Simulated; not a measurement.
Relaxation of [GaH2]+ (intended: SMILES [GaH2+]; bond Ga1-H3 stretched by 0.9 A). Method: frozen-core CCSD(T)/def2-TZVP, restricted.

Input:
```yaml
crystal:
  periodic: [false, false, false]
  atoms:
    - { symbol: Ga, position_ang: [0.0899, -0.2833, 0.0435] }
    - { symbol: H, position_ang: [0.3331, -1.8367, 0.1094] }
    - { symbol: H, position_ang: [-0.423, 2.1201, -0.1529] }
basis:
  gaussian: { orbitals: def2-TZVP }
correlation:
  method: ccsd_t
scf:
  omitted_lower_state_checks: [cluster_reference, increment]
total_charge: 1
magnetization:
  spin_polarized: false
relax:
  f_tol: 0.004
  max_steps: 150
  escape_saddle: false
```

Output:

```
[...]
densities: 0.11 GiB planned
second order -5.41310799 eV of doubles, -0.00000000 eV of singles
coupled cluster: 0.10 GiB planned
cycle   1  -5.29281090 eV  change    1.2e-1 eV  update   7.4e-2  0.02 s
cycle   2  -5.57654816 eV  change   -2.8e-1 eV  update   2.4e-2  0.02 s
cycle   3  -5.61701228 eV  change   -4.0e-2 eV  update   1.1e-2  0.02 s
cycle   4  -5.61342046 eV  change    3.6e-3 eV  update   2.8e-3  0.02 s
cycle   5  -5.61458169 eV  change   -1.2e-3 eV  update   9.5e-4  0.02 s
cycle   6  -5.61471017 eV  change   -1.3e-4 eV  update   2.4e-4  0.02 s
cycle   7  -5.61467759 eV  change    3.3e-5 eV  update   4.8e-5  0.02 s
cycle   8  -5.61469605 eV  change   -1.8e-5 eV  update   1.0e-5  0.02 s
cycle   9  -5.61469827 eV  change   -2.2e-6 eV  update   2.3e-6  0.02 s
perturbative tasks: 0 of 560
perturbative tasks: 32 of 560
perturbative tasks: 64 of 560
perturbative tasks: 96 of 560
perturbative tasks: 128 of 560
perturbative tasks: 160 of 560
perturbative tasks: 192 of 560
perturbative tasks: 224 of 560
perturbative tasks: 256 of 560
perturbative tasks: 288 of 560
perturbative tasks: 320 of 560
perturbative tasks: 352 of 560
perturbative tasks: 384 of 560
perturbative tasks: 416 of 560
perturbative tasks: 448 of 560
perturbative tasks: 480 of 560
perturbative tasks: 512 of 560
perturbative tasks: 544 of 560
perturbative correction -0.18452600 eV, -0.0067812053 hartree
the calculation of the forces begins
relax step   5: F+E_penalty+E_count = -52363.75965758 eV  Δ(F+E_penalty+E_count) = -4.959e-2 eV  max|allowed force component| = 6.705e-1 eV/Å  Δτ_max = 0.0985 Å  (32 SCF iters, accepted)
these checks for a lower state are left out or cut short: starts, cluster_reference, orbital_swaps, neighbouring_geometries, increment
integrals: 0.02 GiB planned
442 factors; integrals over basis functions are off by at most 7.3e-4 eV
mean field: 0.09 GiB planned
mean field -52357.97355972 eV, -1924.1200388107 hartree, gradient 1.9e-6 eV, S^2 0.000000; 0 other end points of the search recorded, 0 dependent functions left out
9 core orbitals not correlated
reference -52357.97355972 eV, -1924.1200388107 hartree; 7, 7 occupied and 44, 44 virtual orbitals, 442 factors
densities: 0.11 GiB planned
second order -5.40274321 eV of doubles, -0.00000000 eV of singles
coupled cluster: 0.10 GiB planned
cycle   1  -5.28883979 eV  change    1.1e-1 eV  update   7.4e-2  0.02 s
cycle   2  -5.57490595 eV  change   -2.9e-1 eV  update   2.4e-2  0.02 s
cycle   3  -5.61655753 eV  change   -4.2e-2 eV  update   1.2e-2  0.02 s
cycle   4  -5.61309024 eV  change    3.5e-3 eV  update   3.0e-3  0.02 s
cycle   5  -5.61440100 eV  change   -1.3e-3 eV  update   1.0e-3  0.02 s
cycle   6  -5.61453503 eV  change   -1.3e-4 eV  update   2.6e-4  0.02 s
cycle   7  -5.61450068 eV  change    3.4e-5 eV  update   5.1e-5  0.02 s
cycle   8  -5.61451940 eV  change   -1.9e-5 eV  update   1.1e-5  0.02 s
cycle   9  -5.61452148 eV  change   -2.1e-6 eV  update   2.4e-6  0.02 s
perturbative tasks: 0 of 560
perturbative tasks: 32 of 560
perturbative tasks: 64 of 560
perturbative tasks: 96 of 560
perturbative tasks: 128 of 560
perturbative tasks: 160 of 560
perturbative tasks: 192 of 560
perturbative tasks: 224 of 560
perturbative tasks: 256 of 560
perturbative tasks: 288 of 560
perturbative tasks: 320 of 560
perturbative tasks: 352 of 560
perturbative tasks: 384 of 560
perturbative tasks: 416 of 560
perturbative tasks: 448 of 560
perturbative tasks: 480 of 560
perturbative tasks: 512 of 560
perturbative tasks: 544 of 560
perturbative correction -0.18532490 eV, -0.0068105644 hartree
the calculation of the forces begins
mean field evaluation 64: about -52357.9736 eV, gradient 1.9e-6 eV
relax step   6: F+E_penalty+E_count = -52363.77340611 eV  Δ(F+E_penalty+E_count) = -1.375e-2 eV  max|allowed force component| = 3.565e-2 eV/Å  Δτ_max = 0.0313 Å  (32 SCF iters, accepted)
these checks for a lower state are left out or cut short: starts, cluster_reference, orbital_swaps, neighbouring_geometries, increment
integrals: 0.02 GiB planned
442 factors; integrals over basis functions are off by at most 7.3e-4 eV
mean field: 0.09 GiB planned
mean field -52357.97375992 eV, -1924.1200461678 hartree, gradient 1.7e-6 eV, S^2 0.000000; 0 other end points of the search recorded, 0 dependent functions left out
9 core orbitals not correlated
reference -52357.97375992 eV, -1924.1200461678 hartree; 7, 7 occupied and 44, 44 virtual orbitals, 442 factors
densities: 0.11 GiB planned
second order -5.40344218 eV of doubles, -0.00000000 eV of singles
coupled cluster: 0.10 GiB planned
cycle   1  -5.28907112 eV  change    1.1e-1 eV  update   7.4e-2  0.02 s
cycle   2  -5.57495140 eV  change   -2.9e-1 eV  update   2.4e-2  0.02 s
cycle   3  -5.61651034 eV  change   -4.2e-2 eV  update   1.2e-2  0.02 s
cycle   4  -5.61303308 eV  change    3.5e-3 eV  update   3.0e-3  0.02 s
cycle   5  -5.61433228 eV  change   -1.3e-3 eV  update   1.0e-3  0.02 s
cycle   6  -5.61446557 eV  change   -1.3e-4 eV  update   2.5e-4  0.02 s
cycle   7  -5.61443141 eV  change    3.4e-5 eV  update   5.0e-5  0.02 s
cycle   8  -5.61445013 eV  change   -1.9e-5 eV  update   1.1e-5  0.02 s
cycle   9  -5.61445237 eV  change   -2.2e-6 eV  update   2.4e-6  0.02 s
perturbative tasks: 0 of 560
perturbative tasks: 32 of 560
perturbative tasks: 64 of 560
perturbative tasks: 96 of 560
perturbative tasks: 128 of 560
perturbative tasks: 160 of 560
perturbative tasks: 192 of 560
perturbative tasks: 224 of 560
perturbative tasks: 256 of 560
perturbative tasks: 288 of 560
perturbative tasks: 320 of 560
perturbative tasks: 352 of 560
perturbative tasks: 384 of 560
perturbative tasks: 416 of 560
perturbative tasks: 448 of 560
perturbative tasks: 480 of 560
perturbative tasks: 512 of 560
perturbative tasks: 544 of 560
perturbative correction -0.18525967 eV, -0.0068081672 hartree
the calculation of the forces begins
relax step   7: F+E_penalty+E_count = -52363.77347196 eV  Δ(F+E_penalty+E_count) = -6.585e-5 eV  max|allowed force component| = 1.816e-4 eV/Å  Δτ_max = 0.0021 Å  (27 SCF iters, accepted)
these checks for a lower state are left out or cut short: cluster_reference, increment
integrals: 0.02 GiB planned
442 factors; integrals over basis functions are off by at most 7.3e-4 eV
mean field: 0.09 GiB planned
mean field -52357.97375992 eV, -1924.1200461678 hartree, gradient 1.7e-6 eV, S^2 0.000000; 1 other end points of the search recorded, 0 dependent functions left out
9 core orbitals not correlated
reference -52357.97375992 eV, -1924.1200461678 hartree; 7, 7 occupied and 44, 44 virtual orbitals, 442 factors
densities: 0.11 GiB planned
second order -5.40344218 eV of doubles, -0.00000000 eV of singles
coupled cluster: 0.10 GiB planned
cycle   1  -5.28907112 eV  change    1.1e-1 eV  update   7.4e-2  0.03 s
cycle   2  -5.57495140 eV  change   -2.9e-1 eV  update   2.4e-2  0.03 s
cycle   3  -5.61651034 eV  change   -4.2e-2 eV  update   1.2e-2  0.03 s
cycle   4  -5.61303308 eV  change    3.5e-3 eV  update   3.0e-3  0.03 s
cycle   5  -5.61433228 eV  change   -1.3e-3 eV  update   1.0e-3  0.03 s
cycle   6  -5.61446557 eV  change   -1.3e-4 eV  update   2.5e-4  0.03 s
cycle   7  -5.61443141 eV  change    3.4e-5 eV  update   5.0e-5  0.03 s
cycle   8  -5.61445013 eV  change   -1.9e-5 eV  update   1.1e-5  0.03 s
cycle   9  -5.61445237 eV  change   -2.2e-6 eV  update   2.4e-6  0.03 s
perturbative tasks: 0 of 560
perturbative tasks: 32 of 560
perturbative tasks: 64 of 560
perturbative tasks: 96 of 560
perturbative tasks: 128 of 560
perturbative tasks: 160 of 560
perturbative tasks: 192 of 560
perturbative tasks: 224 of 560
perturbative tasks: 256 of 560
perturbative tasks: 288 of 560
perturbative tasks: 320 of 560
perturbative tasks: 352 of 560
perturbative tasks: 384 of 560
perturbative tasks: 416 of 560
perturbative tasks: 448 of 560
perturbative tasks: 480 of 560
perturbative tasks: 512 of 560
perturbative tasks: 544 of 560
perturbative correction -0.18525967 eV, -0.0068081672 hartree
the calculation of the forces begins
Total energy: -52363.77347196 eV, -1924.3331816541 hartree
Atom 0 at     0.000003     0.000034     0.000002 Å, force    -0.000017     0.000019    -0.000011 eV/Å
Atom 1 at     0.285018    -1.497551     0.098479 Å, force     0.000041    -0.000182     0.000017 eV/Å
Atom 2 at    -0.285020     1.497617    -0.098481 Å, force    -0.000024     0.000162    -0.000006 eV/Å
Dipole moment:     0.000001     0.000000     0.000001 e Å
Checks for a lower state left out: cluster_reference, increment
```

Vibrations at the relaxed geometry, end of the output:

```
perturbative tasks: 32 of 560
perturbative tasks: 64 of 560
perturbative tasks: 96 of 560
perturbative tasks: 128 of 560
perturbative tasks: 160 of 560
perturbative tasks: 192 of 560
perturbative tasks: 224 of 560
perturbative tasks: 256 of 560
perturbative tasks: 288 of 560
perturbative tasks: 320 of 560
perturbative tasks: 352 of 560
perturbative tasks: 384 of 560
perturbative tasks: 416 of 560
perturbative tasks: 448 of 560
perturbative tasks: 480 of 560
perturbative tasks: 512 of 560
perturbative tasks: 544 of 560
perturbative correction -0.18521967 eV, -0.0068066973 hartree
the calculation of the forces begins
Total energy: -52363.77347171 eV, -1924.3331816448 hartree
Atom 0 at     0.000003     0.000034     0.000002 Å, force    -0.000013    -0.000003    -0.000009 eV/Å
Atom 1 at     0.285017    -1.497551     0.098479 Å, force     0.000039    -0.000167     0.000016 eV/Å
Atom 2 at    -0.285020     1.497617    -0.098481 Å, force    -0.000025     0.000170    -0.000006 eV/Å
Dipole moment:     0.000001     0.000000     0.000001 e Å
Vibrations: 664.26 664.26 2097.88 2183.03 cm⁻¹, zero-point energy 0.347740 eV
Checks for a lower state left out: cluster_reference, increment
```

Outcome: the intended bonds are there; minimum. Bonds are judged by distance (1.2 times the sum of covalent radii, 1.32 for bridging hydrogen, 1.5 where pieces are held stiffly; atoms across a flat four-ring of two O, N, S or halogen bridges, and doubly bridged s-block atoms, are not joined).
